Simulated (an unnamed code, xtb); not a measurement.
One start, two levels: C2H11NSi2 (intended: SMILES C[C@H](N)[SiH2][SiH3]), H14 moved onto C1.

```xyz
16

C     -0.5034    -0.7546     1.7116
C     -0.5456    -0.3647     0.2358
N     -0.6063    -1.5668    -0.5955
Si     0.9499     0.6979    -0.2054
Si     0.7718     1.4432    -2.3038
H      0.4092    -1.3485     1.9342
H     -0.5094     0.1547     2.3501
H     -1.3963    -1.3646     1.9651
H     -1.4598     0.2431     0.0601
H      0.3056    -2.0769    -0.5369
H     -0.7430    -1.2799    -1.5918
H      2.1786    -0.0979    -0.0671
H      1.0118     1.8502     0.7056
H     -1.3164    -0.0518     1.3963
H      1.9244     2.3004    -2.6178
H     -0.4712     2.2164    -2.4404
```
Charge 0, spin multiplicity 1.

With GFN2-xTB as run in xtb 6.7.1 the first stationary point (not proven a minimum (small imaginary modes left: 12i cm⁻¹)) lies 119.3 kcal/mol below the start; it ends as a complex of CH7NSi2 + CH4 (closest contact C2···H14 2.6 Å); point group C1.

Q: What does PBE0/def2-TZVP, restricted (unnamed code) give from the same start?

A: A different structure: the first stationary point (very flat minimum (lowest mode 6i cm⁻¹; its symmetry is not resolved)) lies 132.7 kcal/mol below the start; it ends as a complex of CH7NSi2 + CH4 (closest contact N3···H14 2.7 Å), SMILES C.NC1[SiH2][SiH2]1; point group C1.
Bond lengths (Å): C1–H6 1.090, C1–H7 1.090, C1–H8 1.090, C1–H14 1.091, C2–N3 1.447, C2–Si4 1.898, C2–Si5 1.924, C2–H9 1.097, N3–H10 1.011, N3–H11 1.013, Si4–Si5 2.257, Si4–H12 1.485, Si4–H13 1.483, Si5–H15 1.485 (the first ones only); angles (°): H6–C1–H7 109.2, H6–C1–H8 109.2, H6–C1–H14 109.7, H7–C1–H8 109.2, H7–C1–H14 109.8, H8–C1–H14 109.7, N3–C2–Si4 124.0, N3–C2–Si5 129.3, N3–C2–H9 111.4, Si4–C2–Si5 72.4, Si4–C2–H9 106.4, Si5–C2–H9 106.8, C2–N3–H10 111.4, C2–N3–H11 111.5 (the first ones only); closest contact between the pieces: N3···H14 2.69. Distances between the pieces and their soft modes are only loosely converged.
PBE0: Another start of this set ends 29.5 kcal/mol lower at this level (the intended structure, SMILES C[C@H](N)[SiH2][SiH3]; C1). Bonds are judged by distance (1.2 times the sum of covalent radii, 1.32 for bridging hydrogen, 1.5 where pieces are held stiffly; atoms across a flat four-ring of two O, N, S or halogen bridges, and doubly bridged s-block atoms, are not joined).
